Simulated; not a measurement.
Results of a calculation; reference values are marked as such.
Species: Fl. Configuration: [Rn] 5f14 6d10 7s1.75 7p2 7d0.25 (fractional occupations, a model configuration).

Level of theory: Dirac Kohn-Sham, PBE, spin-unpolarised, spherical densities, finite nucleus; open shells are shared between the two j in proportion to 2j + 1; Fermi nuclear charge, rms radius 6.1 fm (estimated from 0.836 A^(1/3) + 0.57 fm) (a radial shooting solver on a logarithmic mesh with Libxc functionals).

Energy parts (hartree):
| part | energy |
|---|---|
| total | -49745.9027 |
| kinetic | 72517.1007 |
| electron-nucleus | -139140.1947 |
| Hartree | 17606.6664 |
| exchange-correlation | -729.4751 |

Orbitals (lengths in bohr, moments of r in powers of bohr; <r^-3> diverges for s and p1/2; r(90%) holds 90 % of the orbital's charge):
| orbital | occ. | eigenvalue (hartree) | <1/r> | <r> | r(90%) | <r^-3> |
|---|---|---|---|---|---|---|
| 1s1/2 | 2 | -7383.738 | 194.8 | 0.009488 | 0.0182 | - |
| 2s1/2 | 2 | -1513.558 | 52.58 | 0.03887 | 0.0631 | - |
| 2p1/2 | 2 | -1478.602 | 53.62 | 0.02992 | 0.0528 | - |
| 2p3/2 | 4 | -1037.122 | 29.37 | 0.04369 | 0.0713 | 79450 |
| 3s1/2 | 2 | -407.2661 | 18.30 | 0.1034 | 0.154 | - |
| 3p1/2 | 2 | -389.3262 | 18.45 | 0.09524 | 0.146 | - |
| 3p3/2 | 4 | -282.2712 | 12.00 | 0.1198 | 0.180 | 21790 |
| 3d3/2 | 4 | -253.3661 | 11.90 | 0.1020 | 0.159 | 3954 |
| 3d5/2 | 6 | -235.5118 | 10.98 | 0.1085 | 0.167 | 2586 |
| 4s1/2 | 2 | -117.4126 | 7.752 | 0.2219 | 0.319 | - |
| 4p1/2 | 2 | -108.4388 | 7.708 | 0.2170 | 0.316 | - |
| 4p3/2 | 4 | -77.76516 | 5.523 | 0.2615 | 0.377 | 6446 |
| 4d3/2 | 4 | -63.65064 | 5.355 | 0.2527 | 0.373 | 1148 |
| 4d5/2 | 6 | -58.79802 | 5.027 | 0.2643 | 0.389 | 722.6 |
| 4f5/2 | 6 | -40.30140 | 4.816 | 0.2434 | 0.370 | 197.8 |
| 4f7/2 | 8 | -38.86549 | 4.694 | 0.2488 | 0.377 | 178.4 |
| 5s1/2 | 2 | -31.05424 | 3.580 | 0.4379 | 0.616 | - |
| 5p1/2 | 2 | -26.97683 | 3.488 | 0.4437 | 0.629 | - |
| 5p3/2 | 4 | -18.08924 | 2.642 | 0.5302 | 0.750 | 1861 |
| 5d3/2 | 4 | -12.10984 | 2.442 | 0.5584 | 0.803 | 301.5 |
| 5d5/2 | 6 | -10.86760 | 2.306 | 0.5836 | 0.840 | 185.6 |
| 5f5/2 | 6 | -3.77672 | 1.949 | 0.6667 | 0.999 | 38.57 |
| 5f7/2 | 8 | -3.50588 | 1.898 | 0.6824 | 1.02 | 34.18 |
| 6s1/2 | 2 | -5.96572 | 1.605 | 0.8862 | 1.24 | - |
| 6p1/2 | 2 | -4.45441 | 1.497 | 0.9401 | 1.33 | - |
| 6p3/2 | 4 | -2.52443 | 1.132 | 1.167 | 1.66 | 377.0 |
| 6d3/2 | 4 | -0.78280 | 0.8781 | 1.483 | 2.20 | 40.43 |
| 6d5/2 | 6 | -0.62336 | 0.8122 | 1.594 | 2.38 | 23.08 |
| 7s1/2 | 1.75 | -0.61906 | 0.6003 | 2.161 | 3.13 | - |
| 7p1/2 | 0.666667 | -0.29683 | 0.4857 | 2.648 | 3.95 | - |
| 7p3/2 | 1.33333 | -0.13380 | 0.3326 | 3.772 | 5.74 | 25.55 |
| 7d3/2 | 0.1 | -0.01029 | 0.06248 | 19.15 | 28.1 | 0.02940 |
| 7d5/2 | 0.15 | -0.01017 | 0.06081 | 19.44 | 28.3 | 0.01765 |

The highest occupied level is 7d5/2 at -0.277 eV. The electron density at the nucleus is 4.196e+07 e/bohr^3. Summed over all electrons, <r^2> = 195.3 bohr^2, which gives a Langevin (diamagnetic) susceptibility term of -155 x 10^-6 cm^3/mol. The density falls to 0.001 e/bohr^3 at r = 4.73 bohr.

Timing: the run behind this took 0.62 s of wall time on one thread (processor not recorded).
